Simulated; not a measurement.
Np4+, 89 electrons, occupied as [Rn] 5f3 (the NIST ground configuration). Method: scalar-relativistic Kohn-Sham, Wu-Cohen GGA, spin-polarised, spherical densities, finite nucleus; open shells are filled with parallel spins first (spin-orbit coupling, left out, can overturn this in heavy ions); Fermi nuclear charge, rms radius 5.7436 fm; computed with a radial shooting solver on a logarithmic mesh with Libxc functionals.

Normalised radial functions P(r) = r R(r), r in bohr:

```
   r/bohr * 5d up, o 6s up (the largest magnitude, 1.21, reaches the edge; | marks zero, & curves that meet)
 0.001546                             * o
 0.002439                             *  o
 0.003817                             *  o
 0.006022                             *  o
 0.009501                             * o
  0.01487                             o*
  0.02346                          o  | *
  0.03672                        o    |    *
  0.05794                            o|        *
  0.09142                             |     o    *
   0.1431                             |  &
   0.2258                *    o       |
   0.3562                    *        |o
   0.5575                             |            o    *
   0.8796                    o        |                          *
    1.377      o                      |          *
    2.172                   o         | *
    3.427                            o*
    5.364                             &
```

5d up: eigenvalue -144.32 eV, 2 radial nodes at r = 0.154, 0.419 bohr, <r> = 0.859 bohr, 90 % of the charge inside 1.25 bohr. 6s up: eigenvalue -87.706 eV, 5 radial nodes at r = 0.0151, 0.0622, 0.160, 0.352, 0.762 bohr, <r> = 1.41 bohr, 90 % of the charge inside 1.99 bohr.

Cost: the run behind this took 0.37 s of wall time on one thread (processor not recorded).
